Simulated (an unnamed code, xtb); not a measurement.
One start, two levels: Sb5, start arrangement: trigonal bipyramid.

```xyz
5

Sb    -0.0876     1.2208    -1.1205
Sb    -1.3209    -0.3628     0.9367
Sb     1.4084    -0.8580     0.1839
Sb     0.7283     1.5438     1.6250
Sb    -0.7283    -1.5438    -1.6250
```
Charge 0, spin multiplicity 2.

With GFN2-xTB (xtb 6.7.1) the first stationary point (minimum) lies 1.45 kcal/mol below the start; the network of the start is kept, and the end is three-dimensional, 9 bonds (2 Sb with 3 neighbours, 3 Sb with 4 neighbours); point group C2v.

Problem. What does B3LYP (VWN5)-D3(BJ)/def2-TZVP with def2 ECPs, unrestricted in the unnamed code give from the same start?

Solution. A different structure: the first stationary point (minimum) lies 25.5 kcal/mol below the start; the atoms rearrange to a network that is three-dimensional, 8 bonds (4 Sb with 3 neighbours, 1 Sb with 4 neighbours), SMILES [Sb]12[Sb]3[Sb]4[Sb]1[Sb]234; point group C4v.
Bond lengths (Å): Sb1–Sb2 2.947, Sb1–Sb3 2.947, Sb1–Sb4 2.947, Sb1–Sb5 2.947, Sb2–Sb4 2.886, Sb2–Sb5 2.886, Sb3–Sb4 2.886, Sb3–Sb5 2.886; angles (°): Sb2–Sb1–Sb3 87.6, Sb2–Sb1–Sb4 58.6, Sb2–Sb1–Sb5 58.6, Sb3–Sb1–Sb4 58.6, Sb3–Sb1–Sb5 58.6, Sb4–Sb1–Sb5 87.6, Sb1–Sb2–Sb4 60.7, Sb1–Sb2–Sb5 60.7, Sb4–Sb2–Sb5 90.0, Sb1–Sb3–Sb4 60.7, Sb1–Sb3–Sb5 60.7, Sb4–Sb3–Sb5 90.0, Sb1–Sb4–Sb2 60.7, Sb1–Sb4–Sb3 60.7 (the first ones only). Spin–orbit coupling is left out, which matters for heavy atoms. The multiplicity was held at 2; other spin states were not compared, and one may lie lower.
GFN2-xTB: This xTB method has no spin polarisation; the multiplicity only sets the occupations.
B3LYP (VWN5)-D3(BJ): <S²> = 0.77. Bonds are judged by distance (1.2 times the sum of covalent radii, 1.32 for bridging hydrogen, 1.5 where pieces are held stiffly; atoms across a flat four-ring of two O, N, S or halogen bridges, and doubly bridged s-block atoms, are not joined).
